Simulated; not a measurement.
## Nudged elastic band run: H3OSbSe

Input file:

```yaml
crystal:
  periodic: [false, false, false]
  atoms:
    - { symbol: O, position_ang: [-1.27133, -1.149964, -0.500847] }
    - { symbol: Se, position_ang: [0.162326, -1.488609, 0.592232] }
    - { symbol: Sb, position_ang: [1.543956, 0.724898, 0.410091] }
    - { symbol: H, position_ang: [-1.933919, -0.715651, 0.058485] }
    - { symbol: H, position_ang: [1.30386, 0.875473, -1.288537] }
    - { symbol: H, position_ang: [0.195116, 1.753862, 0.728586] }
basis:
  gaussian: { orbitals: def2-SVP }
hamiltonian:
  xc: b3lyp
neb:
  order_check: false
  images: 5
  f_tol: 0.05
  max_iterations: 33
  initial_path: idpp
  final_atoms:
    - { symbol: O, position_ang: [-1.54997035, -0.87577405, 0.16461582] }
    - { symbol: Se, position_ang: [0.10375933, -1.43180203, 0.7317912] }
    - { symbol: Sb, position_ang: [1.58699387, 0.6805554, 0.30377901] }
    - { symbol: H, position_ang: [-1.5799213, -1.06493485, -0.78622324] }
    - { symbol: H, position_ang: [1.03349783, 0.90987374, -1.31522168] }
    - { symbol: H, position_ang: [0.40564962, 1.78209079, 0.90126888] }
```

Run as:

```bash
$ dft run input.yaml --threads 1 --pin off --max-ram 2048MiB --backend cpu --events-out ev --progress --plain --runs-dir out
```

Output, in part (warnings, iteration lines, the closing report on the highest movable image, with atoms numbered from 0):

```
NEB end point (image 0): max|allowed force component| = 4.707e-3 eV/Å (the criterion of neb.relax_end_points is 1.000e-2)
NEB end point (image 6): max|allowed force component| = 9.867e-3 eV/Å (the criterion of neb.relax_end_points is 1.000e-2)
NEB iter   1: max|band force component| = 2.006e0 eV/Å  barrier→ = 1.1147 eV  barrier← = 1.1147 eV  Δτ_max = 0.1989 Å  (195 SCF iters)
NEB iter   2: max|band force component| = 1.303e0 eV/Å  barrier→ = 1.0938 eV  barrier← = 1.0937 eV  Δτ_max = 0.1598 Å  (155 SCF iters)
NEB iter   3: max|band force component| = 1.439e0 eV/Å  barrier→ = 0.9635 eV  barrier← = 0.9635 eV  Δτ_max = 0.0808 Å  (150 SCF iters)
NEB iter   4: max|band force component| = 1.591e0 eV/Å  barrier→ = 0.8289 eV  barrier← = 0.8289 eV  Δτ_max = 0.0401 Å  (151 SCF iters)
NEB iter   5: max|band force component| = 1.499e0 eV/Å  barrier→ = 0.7351 eV  barrier← = 0.7351 eV  Δτ_max = 0.0806 Å  (153 SCF iters)
NEB iter   6: max|band force component| = 9.622e-1 eV/Å  barrier→ = 0.5522 eV  barrier← = 0.5522 eV  Δτ_max = 0.1611 Å  (151 SCF iters)
NEB iter   7: max|band force component| = 5.761e-1 eV/Å  barrier→ = 0.3236 eV  barrier← = 0.3235 eV  Δτ_max = 0.1988 Å  (150 SCF iters)
NEB iter   8: max|band force component| = 1.400e-1 eV/Å  barrier→ = 0.2339 eV  barrier← = 0.2339 eV  CI = image 3  Δτ_max = 0.1714 Å  (149 SCF iters)
NEB iter   9: max|band force component| = 1.770e-1 eV/Å  barrier→ = 0.2096 eV  barrier← = 0.2096 eV  CI = image 3  Δτ_max = 0.0862 Å  (147 SCF iters)
NEB iter  10: max|band force component| = 9.807e-2 eV/Å  barrier→ = 0.2042 eV  barrier← = 0.2042 eV  CI = image 3  Δτ_max = 0.0250 Å  (149 SCF iters)
NEB iter  11: max|band force component| = 5.823e-2 eV/Å  barrier→ = 0.2028 eV  barrier← = 0.2027 eV  CI = image 3  Δτ_max = 0.0108 Å  (150 SCF iters)
NEB iter  12: max|band force component| = 1.402e-2 eV/Å  barrier→ = 0.2026 eV  barrier← = 0.2026 eV  CI = image 3  Δτ_max = 0.0000 Å  (273 SCF iters)
Total energy: -73975.84801742 eV, -2718.5622720094 hartree
Atom 0 at    -1.425413    -1.287995    -0.132287 Å, force     0.008181    -0.005715     0.005404 eV/Å
Atom 1 at     0.234928    -1.570925     0.635301 Å, force    -0.002023    -0.008058     0.001828 eV/Å
Atom 2 at     1.481896     0.685248     0.362260 Å, force    -0.007657    -0.000650    -0.002798 eV/Å
Atom 3 at    -1.450973    -0.376154    -0.456479 Å, force    -0.003319     0.009292    -0.004583 eV/Å
Atom 4 at     1.016988     0.901986    -1.288495 Å, force     0.003209     0.001889    -0.001824 eV/Å
Atom 5 at     0.142583     1.647850     0.879709 Å, force     0.001610     0.003242     0.001972 eV/Å
Dipole moment:     0.348902     0.478056    -0.023707 e Å
```

The forces met the threshold. A vibrational analysis at the climbing image gives one clearly imaginary mode, 421i cm⁻¹: a first-order saddle point.

Final band (atoms are numbered from 1 in the order of the input):

```json
{"image": "0", "path coordinate (Å)": "0.00", "energy (kcal/mol)": "0.0", "dihedral H4–O1–Se2–Sb3 (°)": "-88"}
{"image": "1", "path coordinate (Å)": "0.37", "energy (kcal/mol)": "0.5", "dihedral H4–O1–Se2–Sb3 (°)": "-72"}
{"image": "2", "path coordinate (Å)": "0.74", "energy (kcal/mol)": "2.7", "dihedral H4–O1–Se2–Sb3 (°)": "-40"}
{"image": "3", "path coordinate (Å)": "1.11", "energy (kcal/mol)": "4.7", "dihedral H4–O1–Se2–Sb3 (°)": "0"}
{"image": "4", "path coordinate (Å)": "1.48", "energy (kcal/mol)": "2.7", "dihedral H4–O1–Se2–Sb3 (°)": "40"}
{"image": "5", "path coordinate (Å)": "1.86", "energy (kcal/mol)": "0.5", "dihedral H4–O1–Se2–Sb3 (°)": "72"}
{"image": "6", "path coordinate (Å)": "2.23", "energy (kcal/mol)": "0.0", "dihedral H4–O1–Se2–Sb3 (°)": "87"}
```

The run took 10 min on 1 thread of AMD EPYC (Zen 3) (shared host), peak memory 0.21 GiB.
